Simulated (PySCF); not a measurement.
Job file and geometry (Å, from GFN2-xTB) of an NMR shielding run on SMILES CNC[C@@H]([SiH3])[Si@H](F)C(F)F, C$_{4}$H$_{12}$F$_{3}$NSi$_{2}$, GIAO PBE0/pcSseg-1 NMR shielding, non-relativistic, gas phase (PySCF); density fitting, a coarse starting grid and PySCF grid level 2 are the driver's defaults:

```
$ OMP_NUM_THREADS=1 python probes_run.py task.json out

{"job": {"kind": "nmr", "xc": "PBE0", "basis": "pcSseg-1"}, "charge": 0, "multiplicity": 1}
C      2.284861     0.985450     0.760415
N      1.059148     0.669918     0.050760
C      0.936758    -0.690049    -0.473249
C     -0.570250    -0.929756    -0.445619
Si    -1.080225    -2.726035    -0.104447
Si    -1.028234     0.337978     0.898135
F     -2.561430    -0.073112     1.341873
C     -1.415984     2.127089     0.267352
F     -1.196988     2.266187    -1.076953
F     -0.590616     3.043686     0.852481
H      2.225600     2.008635     1.126456
H      3.172164     0.880386     0.127811
H      2.380345     0.315304     1.613953
H      0.934085     1.335647    -0.706968
H      1.440007    -1.362903     0.224355
H      1.392977    -0.817505    -1.459752
H     -1.004609    -0.623848    -1.400650
H     -0.533796    -3.566550    -1.177555
H     -2.531433    -2.851121    -0.065108
H     -0.470752    -3.127261     1.166419
H     -0.408051     0.362433     2.210096
H     -2.443987     2.454811     0.456987
```

**Question.** What does the program print?

**Answer.** 
```
coarse grid: 19352 points
cycle   1  E = -1091.9142487334  dE =  9.512e-01  |g| = 8.598e-01  |ddm| = 4.109e+00
cycle   2  E = -1091.7898259192  dE =  1.244e-01  |g| = 1.265e+00  |ddm| = 1.510e+00
cycle   3  E = -1092.0386065560  dE = -2.488e-01  |g| = 7.652e-02  |ddm| = 9.395e-01
cycle   4  E = -1092.0393711826  dE = -7.646e-04  |g| = 4.255e-02  |ddm| = 9.472e-02
cycle   5  E = -1092.0397457242  dE = -3.745e-04  |g| = 9.339e-03  |ddm| = 4.455e-02
cycle   6  E = -1092.0397637222  dE = -1.800e-05  |g| = 2.939e-03  |ddm| = 1.064e-02
cycle   7  E = -1092.0397654498  dE = -1.728e-06  |g| = 4.433e-04  |ddm| = 2.136e-03
final grid: 178952 points
cycle   8  E = -1092.1144809462  dE = -6.216e-05  |g| = 9.102e-03  |ddm| = 3.405e-02
cycle   9  E = -1092.1144702239  dE =  1.072e-05  |g| = 1.175e-02  |ddm| = 1.642e-02
cycle  10  E = -1092.1144998656  dE = -2.964e-05  |g| = 1.165e-03  |ddm| = 9.436e-03
cycle  11  E = -1092.1145000816  dE = -2.160e-07  |g| = 3.256e-04  |ddm| = 9.725e-04
cycle  12  E = -1092.1145000990  dE = -1.737e-08  |g| = 8.055e-05  |ddm| = 2.418e-04
cycle  13  E = -1092.1145000998  dE = -8.711e-10  |g| = 3.156e-05  |ddm| = 7.993e-05
converged SCF energy = -1092.1145000998

GIAO shielding tensors (ppm)
atom      isotropic    diamagn.    paramagn.     s11        s22        s33       span
  0 C      148.844     243.854     -95.010    127.411    132.382    186.739     59.327
  1 N      197.171     327.666    -130.494    158.730    206.230    226.554     67.824
  2 C      136.948     249.790    -112.842    110.887    128.606    171.351     60.463
  3 C      173.196     261.465     -88.269    134.128    179.848    205.612     71.485
  4 Si     420.249     879.710    -459.462    384.393    411.621    464.731     80.338
  5 Si     393.096     876.035    -482.940    346.800    395.837    436.650     89.850
  6 F      326.192     470.149    -143.957    295.327    328.162    355.087     59.760
  7 C       57.033     247.128    -190.094     38.733     62.721     69.646     30.913
  8 F      333.722     478.003    -144.281    207.822    332.475    460.869    253.047
  9 F      332.456     475.252    -142.795    205.455    326.392    465.522    260.067
 10 H       29.029      28.942       0.087     23.737     27.466     35.883     12.146
 11 H       29.253      28.270       0.983     24.671     26.426     36.663     11.992
 12 H       29.482      30.062      -0.580     25.493     28.109     34.843      9.350
 13 H       29.218      36.754      -7.536     23.774     27.937     35.941     12.167
 14 H       29.547      34.010      -4.463     24.598     31.259     32.784      8.186
 15 H       28.461      32.433      -3.972     23.924     27.413     34.045     10.121
 16 H       30.011      34.355      -4.344     26.557     29.445     34.030      7.473
 17 H       27.781      28.533      -0.753     24.029     25.678     33.634      9.605
 18 H       27.653      28.385      -0.732     23.858     25.834     33.268      9.410
 19 H       27.829      28.997      -1.168     24.317     26.673     32.498      8.180
 20 H       27.132      30.779      -3.648     23.403     27.184     30.808      7.405
 21 H       25.252      27.863      -2.611     23.538     24.386     27.831      4.292
```

**Question.** Turn these shieldings into chemical shifts. δ = σ(ref) − σ, references computed at the same level: TMS for $^{13}$C (σ = 186.93 ppm), $^{29}$Si (σ = 349.16 ppm), $^{1}$H (σ = 31.72 ppm); NH3 for $^{15}$N (σ = 267.73 ppm); $^{19}$F (σ = 170.95 ppm) against CFCl3.

**Answer.** Averaging equivalent atoms: C 7: 129.9; C 2: 50.0; C 0: 38.1; C 3: 13.7; N 1: 70.6; Si 5: -43.9; Si 4: -71.1; F 6: -155.2; F 9: -161.5; F 8: -162.8; H 21: 6.47; H 20: 4.59; H 17/18/19: 3.96; H 15: 3.26; H 13: 2.50; H 10/11/12: 2.46; H 14: 2.17; H 16: 1.71 ppm. Unscaled 19F shifts against computed CFCl3 carry errors that often reach 10 to 50 ppm. Experimental scales use liquid or dissolved standards, which lie at an offset from isolated NH3 (liquid NH3: subtract about 20 ppm).

Size and cost of the density-fitted run: 244 basis functions, 110 s wall time on 1 thread of an Arm Neoverse N1, shared host; peak memory 1.1 GiB.
